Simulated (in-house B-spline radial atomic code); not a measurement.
Orbital energies and mean radii along the 68-electron series, configuration [Xe] 4f14. The effective charge is n√(-2ε), a non-relativistic measure. Computed with a radial B-spline atomic code at the basis-set limit: non-relativistic Hartree-Fock, average of the configuration, point nuclei.

For ions that NIST doesn't list, the configuration is carried over from the isoelectronic series.

This level leaves out relativity, spin-orbit splitting included, which matters for heavy ions.

| ion | Z | energy of 4p (Eh) | mean radius of 4p (bohr) | energy of 4f (Eh) | mean radius of 4f (bohr) | effective charge of 4p |
| --- | --- | --- | --- | --- | --- | --- |
| Bk29+ | 97 | -73.844 | 0.33494 | -49.574 | 0.30929 | 48.611 |
| Cf30+ | 98 | ? | ? | ? | ? | ? |
| Es31+ | 99 | ? | ? | ? | ? | ? |
| Fm32+ | 100 | -83.582 | 0.32101 | -57.983 | 0.29303 | 51.717 |
| Md33+ | 101 | ? | ? | ? | ? | ? |
| No34+ | 102 | -90.395 | 0.31234 | -63.912 | 0.28318 | 53.783 |
| Lr35+ | 103 | -93.898 | 0.30817 | -66.972 | 0.27851 | 54.815 |
| Rf36+ | 104 | -97.464 | 0.30412 | -70.097 | 0.274 | 55.847 |
| Db37+ | 105 | -101.09 | 0.30016 | -73.285 | 0.26965 | 56.877 |
| Sg38+ | 106 | -104.79 | 0.29631 | -76.538 | 0.26544 | 57.907 |
| Bh39+ | 107 | -108.55 | 0.29255 | -79.855 | 0.26137 | 58.936 |
| Hs40+ | 108 | -112.37 | 0.28888 | -83.235 | 0.25742 | 59.965 |
| Mt41+ | 109 | -116.25 | 0.28531 | -86.68 | 0.2536 | 60.993 |
| Ds42+ | 110 | -120.2 | 0.28182 | -90.188 | 0.2499 | 62.02 |
| Rg43+ | 111 | -124.21 | 0.27842 | -93.759 | 0.24631 | 63.046 |
| Cn44+ | 112 | -128.29 | 0.27509 | -97.395 | 0.24283 | 64.072 |

(1) Fill in the row of Cf30+.

(2) Fill in the row of Es31+.

(3) Fill in the row of Md33+.

(4) How does the screening of 4p change?

Answers

(1) energy of 4p (Eh): -77.026; mean radius of 4p (bohr): 0.33017; energy of 4f (Eh): -52.313; mean radius of 4f (bohr): 0.30366; effective charge of 4p: 49.647.

(2) energy of 4p (Eh): -80.272; mean radius of 4p (bohr): 0.32553; energy of 4f (Eh): -55.116; mean radius of 4f (bohr): 0.29824; effective charge of 4p: 50.682.

(3) energy of 4p (Eh): -86.957; mean radius of 4p (bohr): 0.31662; energy of 4f (Eh): -60.915; mean radius of 4f (bohr): 0.28801; effective charge of 4p: 52.751.

(4) Z less the effective charge goes from 48.39 at Z = 97 to 47.93 at Z = 112.

Run times: 16 timed runs behind this needed 0.06 to 0.1 s of wall time each (median 0.1 s), on one thread (processor not recorded).
